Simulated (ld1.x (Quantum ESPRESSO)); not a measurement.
**Building the PAW potential for aluminium (LDA (PZ), scalar-relativistic).**

ld1.x (Quantum ESPRESSO) 7.5 was run on this input:

```
&input
   title='Al', zed=13., rel=1, dft='PZ', iswitch=3,
   config='[Ne] 3s1 3p0',
   nld=2, rlderiv=2.55, eminld=-4.0, emaxld=5.0, deld=0.02
 /
 &inputp
   pseudotype=3, lpaw=.true., tm=.true., lloc=-1, rcloc=1.30,
   nlcc=.true., new_core_ps=.true., rcore=0.85,
   which_augfun='BESSEL', rmatch_augfun=1.25,
   file_pseudopw='Al.UPF', file_wfcaegen='ae.wfc', file_wfcncgen='nc.wfc', file_beta='beta', file_chi='chi', file_wfcusgen='us.wfc'
 /
4
3S  1  0   1.00   0.00  1.35  1.70  0.0
3S  1  0   0.00   3.00  1.35  1.70  0.0
3P  2  1   0.00   0.00  1.80  2.35  0.0
3P  2  1   0.00  -0.85  1.80  2.35  0.0
 &test
   configts(1)='3s1 3p0'
 /
```

Command:

```bash
ld1.x < Al.in > Al.out
```

The program printed (shortened: banner, matrices, multipoles, cross overlaps and the repeated all-electron block are left out):

```
[... start of the log left out ...]
     normalization and overlap integrals

     s(1S/1S) =  1.000000  <r> =   0.1206  <r2> =    0.0196  r(max) =   0.0789
     s(2S/2S) =  1.000000  <r> =   0.6276  <r2> =    0.4722  r(max) =   0.4954
     s(2P/2P) =  1.000000  <r> =   0.6016  <r2> =    0.4597  r(max) =   0.4264
     s(3S/3S) =  1.000000  <r> =   2.1957  <r2> =    5.5222  r(max) =   1.9109
     s(3P/3P) =  1.000000  <r> =   2.5347  <r2> =    7.4196  r(max) =   2.1925

     ------------------------ End of All-electron run ------------------------

     --------------------- Generating PAW atomic setup --------------------

      Generating local potential from pseudized AE potential:
      Matching radius rcloc =   1.3000

      Local pseudo, rcloc= 1.297 Estimated cut-off energy=    13.65 Ry

      Computing core charge for nlcc:

       r > 0.86 : true rho core
      Core charge pseudized with two Bessel functions
      Integrated core pseudo-charge :   7.43
      Wfc-us  3S rcutus= 1.708  Estimated cut-off energy=    14.65 Ry
      Wfc-us  3S rcutus= 1.708  Estimated cut-off energy=    24.13 Ry
      Wfc-us  3P rcutus= 2.363  Estimated cut-off energy=    13.61 Ry
      Wfc-us  3P rcutus= 2.363  Estimated cut-off energy=    14.53 Ry

     Required augmentation: BESSEL   radius:    1.250000
     Suggested rho cutoff for augmentation:  34.05 Ry

 %%%%%%%%%%%%%%%%%%%%%%%%%%%%%%%%%%%%%%%%%%%%%%%%%%%%%%%%%%%%%%%%%%%%%%%%%%%%%%
     Error in routine new_paw_hamiltonian (1):
     negative rho
 %%%%%%%%%%%%%%%%%%%%%%%%%%%%%%%%%%%%%%%%%%%%%%%%%%%%%%%%%%%%%%%%%%%%%%%%%%%%%%

     stopping ...
```

The run stopped because the spherical valence density built from the smooth waves and the augmentation charge turned negative at some radius.

The run took about 0.13 s on one core of a shared server CPU.
